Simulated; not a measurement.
These are the eigenvalues of the occupied orbitals of an atom or ion with whole-number occupations (hartree). All-electron calculation, scalar-relativistic Kohn-Sham, BLYP, spin-polarised, spherical densities, point nucleus. Program: a radial shooting solver on a logarithmic mesh with Libxc functionals.

| orbital | eigenvalue |
|---|---|
| 1s up | -5269.032 |
| 1s down | -5268.845 |
| 2s up | -1130.704 |
| 2s down | -1130.469 |
| 2p up | -939.0402 |
| 2p down | -938.7732 |
| 3s up | -393.3943 |
| 3s down | -393.1627 |
| 3p up | -340.5098 |
| 3p down | -340.2505 |
| 3d up | -301.7853 |
| 3d down | -301.5029 |
| 4s up | -189.9626 |
| 4s down | -188.8569 |
| 4p up | -170.3627 |
| 4d up | -154.9223 |

Which element is it, and in what charge state? The configuration may be excited. Open shells, if any, are filled with parallel spins first.

Answer. Z = 99, einsteinium, charge +64: Es64+ in [Ar] 3d10 4s2 4p3 4d2. The list shows which subshells hold electrons but not how many an open one holds; the 1s level, -5269 hartree, gives Z - s = 102.7 by -(Z - s)^2/2, which with screening and relativity narrows Z to a few neighbours, and the depths of the outer levels then fix element, charge and occupations together.

Cost: the calculation behind this took 0.19 s of wall time on one thread of Arm Neoverse V2. The host was shared, so the time is rough.
